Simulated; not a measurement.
Reactions of C$_{2}$H$_{7}$AlBClO (`[CH3][Al]([CH3])[O]BCl`).

Gas-phase electronic energies from the program, PBE0-D4/def2-TZVP geometries. CBS: MP2 limit from def2 TZ/QZ plus the TZ coupled-cluster correction, frozen cores. This one scheme is used for every species, atoms too. Functionals use def2-TZVPP. No spin–orbit coupling; open shells (•) take unrestricted orbitals. Spin–orbit coupling would lower the free atoms: a little for Al, B, C, Cl, O. For Br, Se outer-core shells are correlated without core-valence functions, so the limit isn't a true one: a few kJ/mol of doubt a bond, and 10 to 20 or more in all where bonds break to atoms. Scalar relativity is left out up to krypton. Each species was taken in one conformer, which may not be the lowest. Close contacts that the SMILES don't draw, and that count in the energies: Cl···Al 2.55 Å in `[CH3][Al]([CH3])[O]BCl`; Cl···Al 2.56 Å in `C[CH]([AlH2])B(O)Cl`.

| reaction | PBE-D4 (kJ/mol) | CCSD(T)/CBS(def2) (kJ/mol) |
| --- | --- | --- |
| `[CH3][Al]([CH3])[O]BCl` → Al• + B• + 2 C• + Cl• + 7 H• + O• | 5099 | 5028 |
| `[CH3][Al]([CH3])[O]BCl` + CH₃SH → `CSBCl` + `[CH3][Al]([CH3])[OH]` | 66 | 75 |
| `[CH3][Al]([CH3])[O]BCl` + `CCOB(O)O` → `CCOBCl` + `[CH3][Al]([CH3])[O]B(O)O` | 14 | 12 |
| `[CH3][Al]([CH3])[O]BCl` → `C[CH]([AlH2])B(O)Cl` | 176 | 194 |
| `[CH3][Al]([CH3])[O]BCl` + CH₃NH₂ → `CNBCl` + `[CH3][Al]([CH3])[OH]` | 14 | 16 |
| `[CH3][Al]([CH3])[O]BCl` + H₂O → `[CH3][Al]([CH3])[OH]` + `OBCl` | 19 | 24 |
| `[CH3][Al]([CH3])[O]BCl` + H–F → `[CH3][Al]([CH3])[F]` + `OBCl` | -33 | -30 |
| `[CH3][Al]([CH3])[O]BCl` + HBr → `ClBBr` + `[CH3][Al]([CH3])[OH]` | 83 | 84 |
| `[CH3][Al]([CH3])[O]BCl` + `N#C[SiH3]` → `[CH3][Al]([CH3])[C]#N` + `[SiH3]OBCl` | 45 | 36 |
| `[CH3][Al]([CH3])[O]BCl` + `[SiH3][SeH]` → `[SiH3][Se]BCl` + `[CH3][Al]([CH3])[OH]` | 85 | 88 |

Largest T1 diagnostic: 0.018, for Al•.

Wall times of runs on species here (2 to 15 atoms): PBE0-D4/def2-TZVPP single point (21 runs), 0.15 to 6.5 s each on 2 to 4 threads, plus one NVIDIA H100 GPU for 4 of the runs; PBE0-D4/def2-TZVP vibrational analysis (16 runs), 0.8 s to 4.7 min each on 2 to 4 threads. They ran on various AMD EPYC, Arm Neoverse and Intel Xeon processors (where recorded). Some hosts and some GPUs were shared with other jobs. The program was a development build.
